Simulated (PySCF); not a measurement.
# MP2, SCS-MP2 and SOS-MP2 from spin components

System: CH3, charge +1, singlet, at a GFN2-xTB geometry (a state made from the parent by changing its charge). Level: MP2/def2-SVP run with PySCF. Sums are taken with unrounded values, so a last digit can differ.

Here is a job for PySCF.
```python
from pyscf import gto, scf, mp

mol = gto.Mole()
mol.atom = '''
    C     0.000000    0.000000    0.000000
    H    -0.029199    1.102235   -0.007533
    H     0.969176   -0.525803    0.007720
    H    -0.939977   -0.576432   -0.000187
'''
mol.basis = 'def2-svp'
mol.charge = 1
mol.spin = 0
mol.verbose = 4
mol.build()

mf = scf.RHF(mol)
mf.kernel()

pt = mp.MP2(mf)
pt.kernel()
print('E(MP2) = %.10f' % pt.e_tot)
```

It gave an SCF energy of -39.201638 Eh, a same-spin correlation energy of -0.014655 Eh and an opposite-spin one of -0.095515 Eh.

Problem. Work out the MP2, SCS-MP2 (6/5 and 1/3) and SOS-MP2 (1.3 and 0) correlation and total energies.

Solution. MP2: -0.095515 + (-0.014655) = -0.110170 Eh, total -39.311808 Eh, as the program printed. SCS-MP2: 1.2 × (-0.095515) + (-0.014655)/3 = -0.119503 Eh, total -39.321141 Eh. SOS-MP2: 1.3 × (-0.095515) = -0.124169 Eh, total -39.325807 Eh. Opposite spins carry 87 % of the MP2 correlation; same-spin pairs are already kept apart by exchange.
